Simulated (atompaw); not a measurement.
# PBE PAW (atompaw) dataset for germanium, scalar-relativistic all-electron reference.

* Element: germanium
* Generator: atompaw 4.2.0.5
* Type: PAW
* Functional: PBE
* Relativity: scalar-relativistic
* Frozen core: [Ne]
* Valence charge: 22
* Reference configuration: 3s2 3p6 3d10 4s2 4p2
* Partial waves: 3s (bound); 4s (bound); 3p (bound); 4p (bound); 3d (bound); 3d channel at -0.95 Ry
* Local potential: bessel scheme, radius 0.95 bohr
* Core correction: smooth core density matched at 1.05 bohr
* Augmentation charge: sinc compensation charge, radius 0.90 bohr; PAW radius 1.25 bohr; waves and projectors: bloechl

All-electron outer shells of the reference configuration (PBE, scalar-relativistic, ld1.x):

```
shell  level (eV)  outermost node (bohr)  outermost maximum (bohr)
   2s    -1371.79                   0.06                      0.18
   2p    -1198.71                      –                      0.14
   3s     -168.49                   0.26                      0.54
   3p     -115.62                   0.23                      0.54
   3d      -29.31                      –                      0.50
   4s      -11.73                   0.77                      1.75
   4p       -3.90                   0.82                      2.22
```

Problem. Does the generator finish with these settings?

Solution. No. atompaw 4.2.0.5 stopped with "atompaw: terminating projector 1000": the iteration for the Blöchl projector did not settle.

Timing: the atompaw run behind this lasted 13 s of wall time on one thread (processor not recorded).
